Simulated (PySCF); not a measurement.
**Peak assignment**

Geometry:
| atom | x (Å) | y (Å) | z (Å) |
| --- | --- | --- | --- |
| C1 | -3.259 | -0.236 | 0.425 |
| O2 | -2.156 | -1.110 | 0.493 |
| C3 | -1.202 | -0.901 | -0.520 |
| C4 | -0.392 | 0.339 | -0.306 |
| N5 | -0.874 | 1.550 | -0.401 |
| O6 | 0.112 | 2.420 | -0.100 |
| C7 | 1.232 | 1.740 | 0.186 |
| C8 | 0.984 | 0.400 | 0.077 |
| O9 | 1.783 | -0.652 | 0.252 |
| Si10 | 3.345 | -0.756 | 0.720 |
| H11 | -3.900 | -0.492 | 1.267 |
| H12 | -2.946 | 0.810 | 0.495 |
| H13 | -3.809 | -0.377 | -0.513 |
| H14 | -1.692 | -0.854 | -1.505 |
| H15 | -0.531 | -1.763 | -0.484 |
| H16 | 2.105 | 2.301 | 0.448 |
| H17 | 4.197 | -0.026 | -0.221 |
| H18 | 3.482 | -2.199 | 0.655 |
| H19 | 3.510 | -0.186 | 2.057 |

[PySCF 2.14.0 with density-fitted response routines: shielding tensors at PBE0/pcSseg-1 (GIAO); geometry from GFN2-xTB; non-relativistic; isolated molecule; a single conformation; fast rotation and ring inversion assumed for equivalent nuclei]

References, each an isolated molecule treated in the same way: ¹³C (186.93 ppm), ¹H (31.72 ppm) against TMS.

(1) Assign these signals to the numbered atoms. ¹³C{¹H} NMR (computed): δ 158.4, 147.6, 145.7, 64.0, 59.5.

(2) Assign these signals to the numbered atoms. ¹H NMR (500 MHz, computed): δ 8.28 (s, 1H), 5.13 (s, 3H), 4.73 (s, 2H), 3.78 (s, 3H).

Results:

(1) 
158.4 → C4, substituted aromatic carbon next to a ring nitrogen
147.6 → C8, aromatic carbon bearing oxygen: σ withdrawal by the attached heteroatom moves it downfield of the ring CH carbons
145.7 → C7, aromatic CH next to the ring oxygen
64.0 → C3, sp3 CH2 bonded to O, on an aromatic ring: deshielded by the electronegative neighbour
59.5 → C1, methyl carbon bonded to O: the inductive effect lowers its shielding

C8 and C7 lie closer than the usual error of such a calculation, so a measured spectrum could show them in the other order.

(2) 
| δ (ppm) | atoms | environment | reason |
| --- | --- | --- | --- |
| 8.28 | H16 | hydrogen on an aromatic CH next to the ring oxygen | aromatic region |
| 5.13 | H17/H18/H19 | hydrogen on a silicon bonded to O | – |
| 4.73 | H14/H15 | hydrogen on an sp3 CH2 bonded to O, on an aromatic ring | its carbon carries O, which withdraws density |
| 3.78 | H11/H12/H13 | hydrogen on a methyl carbon bonded to O | its carbon carries O, an electronegative neighbour |

Shifts are as computed. Against solution values, carbons near 30 ppm lie about +3 ppm off and those near 130 ppm about +5 ppm. Of 1309 compounds with measured shifts, 239 miss one by over three times the rms of a fit or turn the order of signals round; such compounds aren't used in these exercises. No couplings were computed; multiplicities are counted from neighbouring protons, with m where these are inequivalent, close in shift, in a saturated or five-membered ring or joined by F or P, and br s for small geminal =CH2 splittings.

The PBE0/pcSseg-1 NMR shielding run behind this (19 atoms in its input) took 1.7 min on one thread of Arm Neoverse N1, with a peak memory of 1.1 GiB. The host was shared, so the time is rough.
